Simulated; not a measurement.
Molecular dynamics of AlBrF$_{2}$H$_{2}$

Input file:

```yaml
crystal:
  periodic: [false, false, false]
  atoms:
    - { symbol: Al, position_ang: [-0.029676, -0.087297, 0.08178] }
    - { symbol: H, position_ang: [-0.035708, 0.299717, 1.648441] }
    - { symbol: F, position_ang: [1.362831, 0.177214, -0.750393] }
    - { symbol: F, position_ang: [-1.471945, -0.092003, -0.706368] }
    - { symbol: Br, position_ang: [0.212707, -2.520465, 0.950423] }
    - { symbol: H, position_ang: [0.11749, -1.308866, 1.850817] }
basis:
  gaussian: { orbitals: def2-mTZVP }
hamiltonian:
  xc: lda
md:
  timestep: 0.5
  n_steps: 200
  ensemble: nve
  temperature: 100.0
  initial_velocities: maxwell_boltzmann
  seed: 7840
```

Command:

```bash
$ dft run input.yaml --threads 2 --pin off --max-ram 3072MiB --backend cpu --events-out ev --progress --plain --runs-dir out
```

It starts at the highest image of a converged band, a first-order saddle point between two minima.

Output, in part (one step line in 3, the closing report, with atoms numbered from 0):

```
md step     0: t =     0.00 fs  T =   100.0 K  F+E_penalty+E_count = -81955.28370775 eV  E_kin = 0.051704 eV  conserved = -81955.23200375 eV  (27 SCF iters)
md step     3: t =     1.50 fs  T =    93.5 K  F+E_penalty+E_count = -81955.28035633 eV  E_kin = 0.048369 eV  conserved = -81955.23198758 eV  (32 SCF iters)
md step     6: t =     3.00 fs  T =    78.4 K  F+E_penalty+E_count = -81955.27247352 eV  E_kin = 0.040520 eV  conserved = -81955.23195372 eV  (31 SCF iters)
md step     9: t =     4.50 fs  T =    63.2 K  F+E_penalty+E_count = -81955.26462018 eV  E_kin = 0.032692 eV  conserved = -81955.23192813 eV  (22 SCF iters)
md step    12: t =     6.00 fs  T =    54.8 K  F+E_penalty+E_count = -81955.26026063 eV  E_kin = 0.028332 eV  conserved = -81955.23192856 eV  (23 SCF iters)
md step    15: t =     7.50 fs  T =    53.0 K  F+E_penalty+E_count = -81955.25937374 eV  E_kin = 0.027421 eV  conserved = -81955.23195225 eV  (31 SCF iters)
md step    18: t =     9.00 fs  T =    52.2 K  F+E_penalty+E_count = -81955.25895519 eV  E_kin = 0.026982 eV  conserved = -81955.23197304 eV  (28 SCF iters)
md step    21: t =    10.50 fs  T =    47.6 K  F+E_penalty+E_count = -81955.25655581 eV  E_kin = 0.024594 eV  conserved = -81955.23196193 eV  (32 SCF iters)
md step    24: t =    12.00 fs  T =    42.4 K  F+E_penalty+E_count = -81955.25385095 eV  E_kin = 0.021923 eV  conserved = -81955.23192810 eV  (23 SCF iters)
md step    27: t =    13.50 fs  T =    45.0 K  F+E_penalty+E_count = -81955.25517563 eV  E_kin = 0.023257 eV  conserved = -81955.23191905 eV  (23 SCF iters)
md step    30: t =    15.00 fs  T =    57.4 K  F+E_penalty+E_count = -81955.26162417 eV  E_kin = 0.029673 eV  conserved = -81955.23195092 eV  (23 SCF iters)
md step    33: t =    16.50 fs  T =    71.9 K  F+E_penalty+E_count = -81955.26915243 eV  E_kin = 0.037169 eV  conserved = -81955.23198371 eV  (31 SCF iters)
md step    36: t =    18.00 fs  T =    80.3 K  F+E_penalty+E_count = -81955.27347736 eV  E_kin = 0.041493 eV  conserved = -81955.23198465 eV  (31 SCF iters)
md step    39: t =    19.50 fs  T =    82.0 K  F+E_penalty+E_count = -81955.27438129 eV  E_kin = 0.042419 eV  conserved = -81955.23196259 eV  (32 SCF iters)
md step    42: t =    21.00 fs  T =    82.7 K  F+E_penalty+E_count = -81955.27470606 eV  E_kin = 0.042760 eV  conserved = -81955.23194617 eV  (31 SCF iters)
md step    45: t =    22.50 fs  T =    86.4 K  F+E_penalty+E_count = -81955.27660553 eV  E_kin = 0.044654 eV  conserved = -81955.23195143 eV  (31 SCF iters)
md step    48: t =    24.00 fs  T =    91.9 K  F+E_penalty+E_count = -81955.27948313 eV  E_kin = 0.047519 eV  conserved = -81955.23196398 eV  (31 SCF iters)
md step    51: t =    25.50 fs  T =    96.7 K  F+E_penalty+E_count = -81955.28196367 eV  E_kin = 0.050009 eV  conserved = -81955.23195433 eV  (31 SCF iters)
md step    54: t =    27.00 fs  T =   103.3 K  F+E_penalty+E_count = -81955.28535480 eV  E_kin = 0.053422 eV  conserved = -81955.23193307 eV  (30 SCF iters)
md step    57: t =    28.50 fs  T =   116.3 K  F+E_penalty+E_count = -81955.29208038 eV  E_kin = 0.060133 eV  conserved = -81955.23194744 eV  (30 SCF iters)
md step    60: t =    30.00 fs  T =   132.3 K  F+E_penalty+E_count = -81955.30036239 eV  E_kin = 0.068380 eV  conserved = -81955.23198210 eV  (30 SCF iters)
md step    63: t =    31.50 fs  T =   143.8 K  F+E_penalty+E_count = -81955.30631374 eV  E_kin = 0.074340 eV  conserved = -81955.23197411 eV  (30 SCF iters)
md step    66: t =    33.00 fs  T =   153.4 K  F+E_penalty+E_count = -81955.31125508 eV  E_kin = 0.079320 eV  conserved = -81955.23193463 eV  (30 SCF iters)
md step    69: t =    34.50 fs  T =   170.9 K  F+E_penalty+E_count = -81955.32029300 eV  E_kin = 0.088363 eV  conserved = -81955.23192976 eV  (30 SCF iters)
md step    72: t =    36.00 fs  T =   197.5 K  F+E_penalty+E_count = -81955.33408852 eV  E_kin = 0.102113 eV  conserved = -81955.23197579 eV  (30 SCF iters)
md step    75: t =    37.50 fs  T =   221.6 K  F+E_penalty+E_count = -81955.34662078 eV  E_kin = 0.114601 eV  conserved = -81955.23201954 eV  (28 SCF iters)
md step    78: t =    39.00 fs  T =   232.3 K  F+E_penalty+E_count = -81955.35210200 eV  E_kin = 0.120101 eV  conserved = -81955.23200105 eV  (30 SCF iters)
md step    81: t =    40.50 fs  T =   233.5 K  F+E_penalty+E_count = -81955.35265882 eV  E_kin = 0.120720 eV  conserved = -81955.23193876 eV  (30 SCF iters)
md step    84: t =    42.00 fs  T =   239.6 K  F+E_penalty+E_count = -81955.35580780 eV  E_kin = 0.123884 eV  conserved = -81955.23192395 eV  (30 SCF iters)
md step    87: t =    43.50 fs  T =   254.2 K  F+E_penalty+E_count = -81955.36340361 eV  E_kin = 0.131428 eV  conserved = -81955.23197521 eV  (30 SCF iters)
md step    90: t =    45.00 fs  T =   265.8 K  F+E_penalty+E_count = -81955.36941374 eV  E_kin = 0.137405 eV  conserved = -81955.23200855 eV  (30 SCF iters)
md step    93: t =    46.50 fs  T =   266.7 K  F+E_penalty+E_count = -81955.36987133 eV  E_kin = 0.137889 eV  conserved = -81955.23198236 eV  (30 SCF iters)
md step    96: t =    48.00 fs  T =   263.6 K  F+E_penalty+E_count = -81955.36823905 eV  E_kin = 0.136299 eV  conserved = -81955.23194004 eV  (30 SCF iters)
md step    99: t =    49.50 fs  T =   267.0 K  F+E_penalty+E_count = -81955.36998656 eV  E_kin = 0.138048 eV  conserved = -81955.23193807 eV  (31 SCF iters)
md step   102: t =    51.00 fs  T =   277.0 K  F+E_penalty+E_count = -81955.37520546 eV  E_kin = 0.143226 eV  conserved = -81955.23197908 eV  (30 SCF iters)
md step   105: t =    52.50 fs  T =   283.4 K  F+E_penalty+E_count = -81955.37853953 eV  E_kin = 0.146537 eV  conserved = -81955.23200247 eV  (30 SCF iters)
md step   108: t =    54.00 fs  T =   280.2 K  F+E_penalty+E_count = -81955.37687184 eV  E_kin = 0.144896 eV  conserved = -81955.23197603 eV  (30 SCF iters)
md step   111: t =    55.50 fs  T =   273.0 K  F+E_penalty+E_count = -81955.37310987 eV  E_kin = 0.141154 eV  conserved = -81955.23195631 eV  (30 SCF iters)
md step   114: t =    57.00 fs  T =   266.3 K  F+E_penalty+E_count = -81955.36967975 eV  E_kin = 0.137708 eV  conserved = -81955.23197171 eV  (27 SCF iters)
md step   117: t =    58.50 fs  T =   257.5 K  F+E_penalty+E_count = -81955.36513451 eV  E_kin = 0.133163 eV  conserved = -81955.23197133 eV  (30 SCF iters)
md step   120: t =    60.00 fs  T =   247.1 K  F+E_penalty+E_count = -81955.35970188 eV  E_kin = 0.127758 eV  conserved = -81955.23194385 eV  (30 SCF iters)
md step   123: t =    61.50 fs  T =   241.3 K  F+E_penalty+E_count = -81955.35670990 eV  E_kin = 0.124774 eV  conserved = -81955.23193611 eV  (31 SCF iters)
md step   126: t =    63.00 fs  T =   241.9 K  F+E_penalty+E_count = -81955.35704654 eV  E_kin = 0.125080 eV  conserved = -81955.23196679 eV  (32 SCF iters)
md step   129: t =    64.50 fs  T =   241.5 K  F+E_penalty+E_count = -81955.35685926 eV  E_kin = 0.124866 eV  conserved = -81955.23199344 eV  (32 SCF iters)
md step   132: t =    66.00 fs  T =   234.2 K  F+E_penalty+E_count = -81955.35303665 eV  E_kin = 0.121071 eV  conserved = -81955.23196580 eV  (29 SCF iters)
md step   135: t =    67.50 fs  T =   227.0 K  F+E_penalty+E_count = -81955.34928753 eV  E_kin = 0.117373 eV  conserved = -81955.23191426 eV  (31 SCF iters)
md step   138: t =    69.00 fs  T =   232.0 K  F+E_penalty+E_count = -81955.35188501 eV  E_kin = 0.119956 eV  conserved = -81955.23192896 eV  (22 SCF iters)
md step   141: t =    70.50 fs  T =   245.2 K  F+E_penalty+E_count = -81955.35879626 eV  E_kin = 0.126795 eV  conserved = -81955.23200106 eV  (31 SCF iters)
md step   144: t =    72.00 fs  T =   249.4 K  F+E_penalty+E_count = -81955.36095727 eV  E_kin = 0.128933 eV  conserved = -81955.23202433 eV  (32 SCF iters)
md step   147: t =    73.50 fs  T =   238.2 K  F+E_penalty+E_count = -81955.35513988 eV  E_kin = 0.123165 eV  conserved = -81955.23197456 eV  (32 SCF iters)
md step   150: t =    75.00 fs  T =   223.4 K  F+E_penalty+E_count = -81955.34745561 eV  E_kin = 0.115529 eV  conserved = -81955.23192687 eV  (31 SCF iters)
md step   153: t =    76.50 fs  T =   216.8 K  F+E_penalty+E_count = -81955.34401915 eV  E_kin = 0.112078 eV  conserved = -81955.23194070 eV  (31 SCF iters)
md step   156: t =    78.00 fs  T =   214.9 K  F+E_penalty+E_count = -81955.34311618 eV  E_kin = 0.111123 eV  conserved = -81955.23199304 eV  (30 SCF iters)
md step   159: t =    79.50 fs  T =   205.4 K  F+E_penalty+E_count = -81955.33820175 eV  E_kin = 0.106194 eV  conserved = -81955.23200777 eV  (31 SCF iters)
md step   162: t =    81.00 fs  T =   184.9 K  F+E_penalty+E_count = -81955.32756018 eV  E_kin = 0.095599 eV  conserved = -81955.23196116 eV  (31 SCF iters)
md step   165: t =    82.50 fs  T =   164.6 K  F+E_penalty+E_count = -81955.31703271 eV  E_kin = 0.085107 eV  conserved = -81955.23192586 eV  (22 SCF iters)
md step   168: t =    84.00 fs  T =   153.3 K  F+E_penalty+E_count = -81955.31119071 eV  E_kin = 0.079246 eV  conserved = -81955.23194508 eV  (30 SCF iters)
md step   171: t =    85.50 fs  T =   146.9 K  F+E_penalty+E_count = -81955.30794798 eV  E_kin = 0.075978 eV  conserved = -81955.23197043 eV  (30 SCF iters)
md step   174: t =    87.00 fs  T =   139.4 K  F+E_penalty+E_count = -81955.30405907 eV  E_kin = 0.072092 eV  conserved = -81955.23196705 eV  (32 SCF iters)
md step   177: t =    88.50 fs  T =   131.0 K  F+E_penalty+E_count = -81955.29969039 eV  E_kin = 0.067735 eV  conserved = -81955.23195499 eV  (22 SCF iters)
md step   180: t =    90.00 fs  T =   124.2 K  F+E_penalty+E_count = -81955.29616452 eV  E_kin = 0.064203 eV  conserved = -81955.23196155 eV  (32 SCF iters)
md step   183: t =    91.50 fs  T =   117.2 K  F+E_penalty+E_count = -81955.29258346 eV  E_kin = 0.060606 eV  conserved = -81955.23197732 eV  (31 SCF iters)
md step   186: t =    93.00 fs  T =   106.7 K  F+E_penalty+E_count = -81955.28714517 eV  E_kin = 0.055180 eV  conserved = -81955.23196534 eV  (30 SCF iters)
md step   189: t =    94.50 fs  T =    95.9 K  F+E_penalty+E_count = -81955.28152558 eV  E_kin = 0.049592 eV  conserved = -81955.23193387 eV  (23 SCF iters)
md step   192: t =    96.00 fs  T =    91.7 K  F+E_penalty+E_count = -81955.27938158 eV  E_kin = 0.047434 eV  conserved = -81955.23194739 eV  (23 SCF iters)
md step   195: t =    97.50 fs  T =    90.7 K  F+E_penalty+E_count = -81955.27891042 eV  E_kin = 0.046916 eV  conserved = -81955.23199446 eV  (31 SCF iters)
md step   198: t =    99.00 fs  T =    82.3 K  F+E_penalty+E_count = -81955.27456227 eV  E_kin = 0.042575 eV  conserved = -81955.23198683 eV  (31 SCF iters)
md step   200: t =   100.00 fs  T =    73.0 K  F+E_penalty+E_count = -81955.26967386 eV  E_kin = 0.037728 eV  conserved = -81955.23194600 eV  (28 SCF iters)
Total energy: -81955.26971334 eV, -3011.8006106882 hartree
Atom 0 at    -0.076513     0.252330     0.133646 Å, force    -0.735584    -1.034023    -0.433282 eV/Å
Atom 1 at    -0.155429     1.051103     1.461045 Å, force     0.013919     0.221813     0.258727 eV/Å
Atom 2 at     1.284771    -0.103547    -0.694570 Å, force     0.651407     0.221202    -0.230162 eV/Å
Atom 3 at    -1.422542    -0.211406    -0.730746 Å, force     0.139838     0.356258     0.305358 eV/Å
Atom 4 at     0.239535    -2.536203     0.921733 Å, force    -0.115889     0.349008     0.343721 eV/Å
Atom 5 at    -0.095599    -2.361508     2.331472 Å, force     0.046309    -0.114259    -0.244362 eV/Å
Dipole moment:     0.010549    -0.116381     0.683560 e Å
```

All steps were run. The conserved energy stayed within 0.016 meV per atom of its start (net change 0.0097 meV per atom), so the integration is sound. The kinetic energy rose, since the run started high on the potential surface and went downhill. A run of 0.1 ps of so small a system gives no equilibrium averages. The orbitals stay closed-shell, which can raise the energy where a bond breaks towards radicals; this wasn't checked here.

Between its relaxed ends the band would form H2–H6 and break Al1–H2, Br5–H6. These pairs go: H2–H6 1.63 → 3.52 Å, Al1–H2 1.61 → 1.55 Å, Br5–H6 1.51 → 1.46 Å. In the last frame they stand as before the step (other bonds may differ from the relaxed reactants and products). It ends as one piece, AlBrF2H2. Pairs count as bonded within 1.25 times the sum of covalent radii (0.12 Å more for H–H).

Last frame:

```xyz
6
Properties=species:S:1:pos:R:3
Al -0.076 0.252 0.134
H -0.155 1.051 1.461
F 1.285 -0.103 -0.695
F -1.423 -0.211 -0.731
Br 0.239 -2.536 0.922
H -0.096 -2.361 2.332
```

The run took 3.2 min on 2 threads of Arm Neoverse V2 (shared host), peak memory 0.13 GiB.
